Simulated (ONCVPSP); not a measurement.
# PBEsol ONCV dataset for Tm, scalar-relativistic all-electron reference.

ONCVPSP 4.0.1 was run on this input:

```
# ATOM AND REFERENCE CONFIGURATION
# atsym  z   nc   nv     iexc    psfile
  Tm 69.00    9    3  -116133      upf
#
#   n    l    f
    1    0    2.00
    2    0    2.00
    2    1    6.00
    3    0    2.00
    3    1    6.00
    3    2   10.00
    4    0    2.00
    4    1    6.00
    4    2   10.00
    4    3   13.00
    5    0    2.00
    5    1    6.00
#
# PSEUDOPOTENTIAL AND OPTIMIZATION
# lmax
    3
#
#   l,   rc,      ep,       ncon, nbas, qcut
    0    1.25    0.00    3    8    5.50
    1    2.25    0.00    4    9    5.70
    2    1.85    0.19    4    7    6.10
    3    1.35    0.00    3    8   14.40
#
# LOCAL POTENTIAL
# lloc, lpopt,  rc(5),   dvloc0
    4    5    1.00    1.00
#
# VANDERBILT-KLEINMAN-BYLANDER PROJECTORs
# l, nproj, debl
    0    3    1.20
    1    1    3.20
    2    2    0.70
    3    3    1.00
#
# MODEL CORE CHARGE
# icmod, fcfact, rcfact
    0    0.00    0.00
#
# LOG DERIVATIVE ANALYSIS
# epsh1, epsh2, depsh
   -4.00    5.00    0.02
#
# OUTPUT GRID
# rlmax, drl
    6.00    0.01
#
# TEST CONFIGURATIONS
# ncnf
    4
# nvcnf
#   n    l    f
    4
    4    3   13.00
    5    0    2.00
    5    1    6.00
    6    0    2.00
#
    4
    4    3   13.00
    5    0    2.00
    5    1    6.00
    6    0    1.00
#
    3
    4    3   12.00
    5    0    2.00
    5    1    6.00
#
    4
    4    3   13.00
    5    0    2.00
    5    1    5.00
    6    0    2.00
#
```

Command:

```bash
oncvpsp.x < Tm.dat > Tm.out
```

Output (shortened: citation, most of the input echo, consistency checks and plot data are left out):

```
ONCVPSP  (Optimized Norm-Conservinng Vanderbilt PSeudopotential)
scalar-relativistic version 4.0.1

#   n    l    f        energy (Ha)
    1    0    2.00    -2.1786161E+03
    2    0    2.00    -3.6801649E+02
    2    1    6.00    -3.2501501E+02
    3    0    2.00    -8.3108993E+01
    3    1    6.00    -7.0090472E+01
    3    2   10.00    -5.4018422E+01
    4    0    2.00    -1.6785497E+01
    4    1    6.00    -1.2508275E+01
    4    2   10.00    -6.8314305E+00
    4    3   13.00    -6.4614114E-01
    5    0    2.00    -2.5008935E+00
    5    1    6.00    -1.5249914E+00

Reference configufation results
  iterations    32
  all-electron total energy (Ha)   -1.35625133D+04

Begin loop to  construct optimized pseudo wave functions
and semi-local pseudopoentials for all angular momenta

WARNING wellstate: negative energy specified for n= 6 l=  0
WARNING scattering state with energy  0.25000000
WARNING will be used for the first projector

   Wellstate for l =  0  n =  7
     eigenvalue =   0.2500
     asymptotic potential =   0.7500
     half-point radius =  4.4409

   Wellstate for l =  0  n =  7
     eigenvalue =   1.4500
     asymptotic potential =   1.9500
     half-point radius =  2.6837

Calculating optimized projector #   1

 for l=   0

    Fraction of norm inside rc  0.561096
    Optimizing pswf for qcut=   5.49 a_B^-1,  ecut=  15.05 Ha
    Residual kinetic energy error=  7.77D-03 Ha

    Energy error per electron        Cutoff
         Ha          eV             Ha
         0.01000     0.27211       14.44
         0.00100     0.02721       84.42
         0.00010     0.00272      165.80

Calculating optimized projector #   2

 for l=   0

    Fraction of norm inside rc  0.035023
    Optimizing pswf for qcut=   5.49 a_B^-1,  ecut=  15.05 Ha
    Residual kinetic energy error=  1.99D-03 Ha

    Energy error per electron        Cutoff
         Ha          eV             Ha
         0.01000     0.27211       11.31
         0.00100     0.02721       17.08
         0.00010     0.00272       53.57
         0.00001     0.00027      165.65

Calculating optimized projector #   3

 for l=   0

    Fraction of norm inside rc  0.036734
    Optimizing pswf for qcut=   5.49 a_B^-1,  ecut=  15.05 Ha
    Residual kinetic energy error=  3.77D-03 Ha

    Energy error per electron        Cutoff
         Ha          eV             Ha
         0.01000     0.27211       12.96
         0.00100     0.02721       24.56
         0.00010     0.00272       60.38
         0.00001     0.00027      163.36

Calculating optimized projector #   1

 for l=   1

    Fraction of norm inside rc  0.921008
    Optimizing pswf for qcut=   5.70 a_B^-1,  ecut=  16.22 Ha
    Residual kinetic energy error=  1.36D-07 Ha

    Energy error per electron        Cutoff
         Ha          eV             Ha
         0.01000     0.27211        6.62
         0.00100     0.02721        8.71
         0.00010     0.00272       10.50
         0.00001     0.00027       11.95

WARNING wellstate: moderately localized bound state found for n= 5 l=  2
WARNING scattering state with energy  0.05000000
WARNING will be used for the first projector

   Wellstate for l =  2  n =  6
     eigenvalue =   0.0500
     asymptotic potential =   0.5500
     half-point radius =  5.2656

   Wellstate for l =  2  n =  6
     eigenvalue =   0.7500
     asymptotic potential =   1.2500
     half-point radius =  3.0891

Calculating optimized projector #   1

 for l=   2

    Fraction of norm inside rc  0.141167
    Optimizing pswf for qcut=   6.11 a_B^-1,  ecut=  18.66 Ha
    Residual kinetic energy error=  1.55D-06 Ha

    Energy error per electron        Cutoff
         Ha          eV             Ha
         0.01000     0.27211        6.92
         0.00100     0.02721        9.89
         0.00010     0.00272       12.38
         0.00001     0.00027       14.42

Calculating optimized projector #   2

 for l=   2

    Fraction of norm inside rc  0.184374
    Optimizing pswf for qcut=   6.11 a_B^-1,  ecut=  18.66 Ha
    Residual kinetic energy error=  6.52D-06 Ha

    Energy error per electron        Cutoff
         Ha          eV             Ha
         0.01000     0.27211        8.26
         0.00100     0.02721       11.18
         0.00010     0.00272       13.69
         0.00001     0.00027       17.03

   Wellstate for l =  3  n =  5
     eigenvalue =   0.3539
     asymptotic potential =   0.8539
     half-point radius =  3.6348

   Wellstate for l =  3  n =  6
     eigenvalue =   1.3539
     asymptotic potential =   1.8539
     half-point radius =  3.7458

Calculating optimized projector #   1

 for l=   3

    Fraction of norm inside rc  0.888528
    Optimizing pswf for qcut=  14.39 a_B^-1,  ecut= 103.56 Ha
    Residual kinetic energy error=  2.05D-06 Ha

    Energy error per electron        Cutoff
         Ha          eV             Ha
         0.01000     0.27211       70.29
         0.00100     0.02721       80.11
         0.00010     0.00272       88.09
         0.00001     0.00027       94.91

Calculating optimized projector #   2

 for l=   3

    Fraction of norm inside rc  0.040764
    Optimizing pswf for qcut=  14.39 a_B^-1,  ecut= 103.56 Ha
    Residual kinetic energy error=  6.14D-08 Ha

    Energy error per electron        Cutoff
         Ha          eV             Ha
         0.01000     0.27211       59.24
         0.00100     0.02721       72.31
         0.00010     0.00272       82.52
         0.00001     0.00027       90.70

Calculating optimized projector #   3

 for l=   3

    Fraction of norm inside rc  0.044433
    Optimizing pswf for qcut=  14.39 a_B^-1,  ecut= 103.56 Ha
    Residual kinetic energy error=  2.14D-07 Ha

    Energy error per electron        Cutoff
         Ha          eV             Ha
         0.01000     0.27211       62.79
         0.00100     0.02721       75.66
         0.00010     0.00272       85.78
         0.00001     0.00027       93.47

Construct Vanderbilt / Kleinmman-Bylander projectors

B matrix Hermiticity error, ll=   0
   1   2   -2.9864E-04
   1   3   -4.8163E-04
   2   3   -4.7041E-05

  Orthonormal projector coefficients  5.5838E+01  1.6753E+01  3.2808E+00

B matrix Hermiticity error, ll=   2
   1   2   -4.1769E-05

  Orthonormal projector coefficients  6.6833E+00  5.4312E-01

B matrix Hermiticity error, ll=   3
   1   2    1.7870E-04
   1   3   -3.3839E-04
   2   3    4.6189E-05

  Orthonormal projector coefficients -2.0388E+01 -1.0326E+01 -2.0009E+00

Pseudoatom total energy -205.525624

Diagnostic tests using Vanderbilt-Kleinman-Bylander pseudopotentials
  1 or more projectors used as specified by nproj input data

   l    rcore       rmatch      e in        delta e   norm test  slope test

   0   1.2521318   1.2901492  -2.5008935   0.0002620   1.0001671   1.0005398
   0   1.2521318   1.2901492   0.2500000   0.0002636   1.0005666   1.0005666
   0   1.2521318   1.2901492   1.4500000   0.0000688   1.0006746   1.0006746

   1   2.2503608   2.3186866  -1.5249914  -0.0000006   0.9999978   1.0000000

   2   1.8583040   1.9147262   0.0500000   0.0000057   1.0001484   1.0001484
   2   1.8583040   1.9147262   0.7500000   0.0000038   1.0002229   1.0002229

   3   1.3533926   1.3944845  -0.6461411  -0.0000055   1.0003574   1.0003473
   3   1.3533926   1.3944845   0.3538589   0.0000031   1.0005460   1.0005460
   3   1.3533926   1.3944845   1.3538589   0.0000379   1.0004923   1.0004923

 Testing for bound ghosts
   n   l    E NL Schr. Eq   E Basis Diag.   E Cutoff

   1   0       -2.500632       -2.500337    221.92

   2   1       -1.524992       -1.524990     60.07

   3   2       -0.490885       -0.481529     75.05

   4   3       -0.646147       -0.645063    269.74

 Testing for highly-localized positive-energy ghosts
       l    <radius>/rc     E Basis Diag.   E Cutoff

       0        0.227681        4.083710    221.92  WARNING - GHOST(+)

Test configuration 0

   n   l     f        eae           eps        diff
   1   0  2.0000-2178.61607088
   2   0  2.0000 -368.01648832
   2   1  6.0000 -325.01500648
   3   0  2.0000  -83.10899289
   3   1  6.0000  -70.09047168
   3   2 10.0000  -54.01842209
   4   0  2.0000  -16.78549733
   4   1  6.0000  -12.50827517
   4   2 10.0000   -6.83143053
   4   3 13.0000   -0.64614114   -0.64614660   -5.46D-06
   5   0  2.0000   -2.50089352   -2.50063156    2.62D-04
   5   1  6.0000   -1.52499143   -1.52499208   -6.42D-07

    Total energies and differences
      AE_ref= -1.35625133D+04  AE_tst= -1.35625133D+04  dif=  0.00D+00
      PS_ref= -2.05525624D+02  PS_tst= -2.05525624D+02  dif= -9.08D-10
      PSP excitation error=  9.08D-10

Test configuration 1

   n   l     f        eae           eps        diff
   1   0  2.0000-2178.08261206
   2   0  2.0000 -367.48595400
   2   1  6.0000 -324.48412817
   3   0  2.0000  -82.58203347
   3   1  6.0000  -69.56344689
   3   2 10.0000  -53.49106962
   4   0  2.0000  -16.25713896
   4   1  6.0000  -11.97937263
   4   2 10.0000   -6.30179078
   4   3 13.0000   -0.11536104   -0.11438975    9.71D-04
   5   0  2.0000   -1.96325595   -1.96352676   -2.71D-04
   5   1  6.0000   -0.98993929   -0.99062237   -6.83D-04
   6   0  2.0000   -0.14305014   -0.14302572    2.44D-05

    Total energies and differences
      AE_ref= -1.35625133D+04  AE_tst= -1.35631928D+04  dif= -6.79D-01
      PS_ref= -2.05525624D+02  PS_tst= -2.06204007D+02  dif= -6.78D-01
      PSP excitation error= -1.07D-03

Test configuration 2

   n   l     f        eae           eps        diff
   1   0  2.0000-2178.32829690
   2   0  2.0000 -367.73065781
   2   1  6.0000 -324.72897257
   3   0  2.0000  -82.82538011
   3   1  6.0000  -69.80682055
   3   2 10.0000  -53.73457099
   4   0  2.0000  -16.50102938
   4   1  6.0000  -12.22347920
   4   2 10.0000   -6.54619507
   4   3 13.0000   -0.36035948   -0.35981207    5.47D-04
   5   0  2.0000   -2.21117678   -2.21125150   -7.47D-05
   5   1  6.0000   -1.23735342   -1.23777757   -4.24D-04
   6   0  1.0000   -0.33636719   -0.33637860   -1.14D-05

    Total energies and differences
      AE_ref= -1.35625133D+04  AE_tst= -1.35629539D+04  dif= -4.41D-01
      PS_ref= -2.05525624D+02  PS_tst= -2.05966123D+02  dif= -4.40D-01
      PSP excitation error= -6.80D-05

Test configuration 3

   n   l     f        eae           eps        diff
   1   0  2.0000-2179.29949656
   2   0  2.0000 -368.71891613
   2   1  6.0000 -325.71493369
   3   0  2.0000  -83.83560608
   3   1  6.0000  -70.81662713
   3   2 10.0000  -54.74237072
   4   0  2.0000  -17.50237055
   4   1  6.0000  -13.22037093
   4   2 10.0000   -7.53600583
   4   3 12.0000   -1.31532383   -1.28692203    2.84D-02
   5   0  2.0000   -3.08435591   -3.07932210    5.03D-03
   5   1  6.0000   -2.06859905   -2.07018232   -1.58D-03

    Total energies and differences
      AE_ref= -1.35625133D+04  AE_tst= -1.35615408D+04  dif=  9.73D-01
      PS_ref= -2.05525624D+02  PS_tst= -2.04566358D+02  dif=  9.59D-01
      PSP excitation error=  1.33D-02

Test configuration 4

   n   l     f        eae           eps        diff
   1   0  2.0000-2178.54124404
   2   0  2.0000 -367.93078487
   2   1  6.0000 -324.93082846
   3   0  2.0000  -83.01192528
   3   1  6.0000  -69.99366955
   3   2 10.0000  -53.92240165
   4   0  2.0000  -16.69255662
   4   1  6.0000  -12.41683100
   4   2 10.0000   -6.74168366
   4   3 13.0000   -0.55279737   -0.55610807   -3.31D-03
   5   0  2.0000   -2.40166619   -2.40014808    1.52D-03
   5   1  5.0000   -1.40887082   -1.40875675    1.14D-04
   6   0  2.0000   -0.39745097   -0.39725420    1.97D-04

    Total energies and differences
      AE_ref= -1.35625133D+04  AE_tst= -1.35619990D+04  dif=  5.14D-01
      PS_ref= -2.05525624D+02  PS_tst= -2.05010059D+02  dif=  5.16D-01
      PSP excitation error= -1.25D-03
```

The run took about 11 s on one core of a shared server CPU.
